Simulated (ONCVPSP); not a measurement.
## Building the ONCV potential for La (Z = 57) (PBEsol, scalar-relativistic).

- Element: La
- Generator: ONCVPSP 4.0.1
- Type: optimised norm-conserving Vanderbilt (ONCV)
- Functional: PBEsol
- Relativity: scalar-relativistic
- Frozen core: [Kr] 4d10
- Valence charge: 11
- Reference configuration: 4f1 5s2 5p6 6s2
- Partial waves: 5s+6s: rc 2.50 bohr, ncon 4, nbas 8, qcut 4.4 1/bohr, 2 projectors; 5p: rc 2.00 bohr, ncon 5, nbas 9, qcut 4.1 1/bohr, 1 projector; d scattering state at 0.23 Ha: rc 2.45 bohr, ncon 5, nbas 8, qcut 4.1 1/bohr, 2 projectors, debl 2.7 Ha; 4f: rc 1.45 bohr, ncon 4, nbas 8, qcut 13 1/bohr, 1 projector
- Local potential: polynomial inside 0.95 bohr (lpopt 5, dvloc0 0 Ha)
- Core correction: Teter function, fcfact 3.5, rcfact 1.75

All-electron outer shells of the reference configuration (PBEsol, scalar-relativistic, ld1.x):

| shell | level (eV) | outermost node (bohr) | outermost maximum (bohr) |
| --- | --- | --- | --- |
| 5s | -37.45 | 0.78 | 1.43 |
| 5p | -21.44 | 0.83 | 1.62 |
| 6s | -4.24 | 1.90 | 3.93 |
| 4f | -1.46 | – | 0.76 |

(1) Does the generator finish with these settings?

Answers

(1) No. ONCVPSP 4.0.1 stopped with "sratom123: lschfb convergence ERROR n,l,iter= 4 3 4": the all-electron bound-state solver failed for one shell.

Time and hardware: the ONCVPSP run behind this lasted 0.05 s of wall time on one thread (processor not recorded).
